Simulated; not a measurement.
All-electron atom: the polonium ion Po+ in [Hg] 6p3.

All-electron calculation, scalar-relativistic Kohn-Sham, Slater X-alpha with alpha = 0.99, spin-polarised, spherical densities, point nucleus; open shells are filled with parallel spins first (spin-orbit coupling, left out, can overturn this in heavy ions). Program: a radial shooting solver on a logarithmic mesh with Libxc functionals.

Energy parts (hartree):
| part | energy |
|---|---|
| total | -22359.2503 |
| kinetic | 25465.1225 |
| electron-nucleus | -55813.4976 |
| Hartree | 8561.3889 |
| exchange | -572.2641 |

Orbitals (lengths in bohr, moments of r in powers of bohr; r(max) is where P^2 peaks):
orbital  occ.  eigenvalue (hartree)    r(max)      <r>      <r^2>
1s up       1             -3442.170  0.009460  0.01551  0.0003343
1s down     1             -3442.167  0.009460  0.01551  0.0003343
2s up       1             -624.0874   0.05511  0.06519   0.005044
2s down     1             -624.0863   0.05511  0.06519   0.005044
2p up       3             -533.0811   0.04609  0.05948   0.004330
2p down     3             -533.0792   0.04609  0.05948   0.004330
3s up       1             -152.5223    0.1553   0.1680    0.03231
3s down     1             -152.5206    0.1553   0.1680    0.03231
3p up       3             -126.5668    0.1558   0.1703    0.03364
3p down     3             -126.5649    0.1558   0.1703    0.03364
3d up       5             -100.9543    0.1268   0.1542    0.02782
3d down     5             -100.9527    0.1268   0.1542    0.02782
4s up       1             -36.14767    0.3477   0.3678     0.1526
4s down     1             -36.14489    0.3477   0.3678     0.1526
4p up       3             -27.60837    0.3674   0.3925     0.1749
4p down     3             -27.60529    0.3674   0.3925     0.1749
4d up       5             -17.97623    0.3718   0.4101     0.1938
4d down     5             -17.97285    0.3718   0.4100     0.1938
4f up       7              -7.36636    0.3304   0.4213     0.2106
4f down     7              -7.36270    0.3304   0.4212     0.2106
5s up       1              -7.00314    0.7452   0.7996     0.7155
5s down     1              -6.99555    0.7453   0.7993     0.7148
5p up       3              -4.53893    0.8289   0.9072     0.9264
5p down     3              -4.52916    0.8290   0.9053     0.9217
5d up       5              -1.78792    0.9781    1.144      1.506
5d down     5              -1.76012    0.9755    1.127      1.455
6s up       1              -1.09492     1.744    1.958      4.295
6s down     1              -0.96503     1.702    1.908      4.089
6p up       3              -0.62186     2.153    2.457      6.785
6p down     0              -0.46291     2.097    2.458      6.871

The highest occupied level is 6p up at -16.922 eV. The density falls to 0.001 e/bohr^3 at r = 4.15 bohr. Spin moment in Bohr magnetons: 3.

The calculation behind this needed 0.33 s on one thread (processor not recorded).
